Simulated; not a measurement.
Isolated molecules relaxed with PBE0-D4/def2-TZVP; ΔE leaves out vibrations. CBS: MP2 limit from def2 TZ/QZ plus the TZ coupled-cluster correction, frozen cores. This one scheme is used for every species. Functionals use def2-TZVPP. B3LYP here is the variant with VWN-RPA as its local correlation; programs differ in this. One conformer a species, not always the lowest.

Consider the ligand exchange at a B–S bond: `BSC(=C)[SiH3]` + `C#CS` → `BSC#C` + `C=C([SiH3])S`.

| level | ΔE (kJ/mol) | difference from CCSD(T)/CBS |
| --- | --- | --- |
| PBE-D4 | 26.5 | -19.7 |
| PBE0-D4 | 32.4 | -13.8 |
| PBE | 25.6 | -20.6 |
| r2SCAN | 30.1 | -16.1 |
| PBE0 | 31.3 | -14.9 |
| B3LYP | 54.9 | 8.7 |
| HF/def2-TZVPP | 96.1 | 49.9 |
| MP2/def2-TZVPP | 29.4 | -16.8 |
| CCSD/def2-TZVPP | 55.5 | 9.3 |
| CCSD(T)/def2-TZVPP | 45.9 | -0.3 |
| HF/def2-QZVPP | 95.2 | 49.0 |
| MP2/def2-QZVPP | 29.3 | -16.9 |
| SCS-MP2/def2-QZVPP | 43.9 | -2.3 |
| HF/CBS(def2) | 95.1 | 48.9 |
| MP2/CBS(def2) | 29.7 | -16.5 |
| CCSD/CBS(def2) | 55.9 | 9.7 |
| CCSD(T)/CBS | 46.2 | 0 |

Largest T1 diagnostic among the species: 0.014.

From PBE to PBE0 (25 % exact exchange), in def2-TZVPP and without D4, ΔE moves by +5.7 kJ/mol. In def2-TZVPP, CCSD(T) changes the Hartree–Fock value by −50.3 kJ/mol (the triples alone add −9.6 kJ/mol) and MP2 changes it by −66.8 kJ/mol.

CCSD(T)/CBS has its own doubt, a few kJ/mol and more with outer-core shells, so smaller differences from it don't rank the levels.

Wall-clock times of runs on species here (5 to 12 atoms): PBE-D4/def2-TZVPP single point (4 runs), 1.9 to 3.5 s each on 2 to 4 threads; CCSD(T)/def2-QZVPP single point, 2.2 min on 2 threads. They ran on various Arm Neoverse and Intel Xeon processors (where recorded). Some hosts were shared, so the times are rough. The program was a development build.
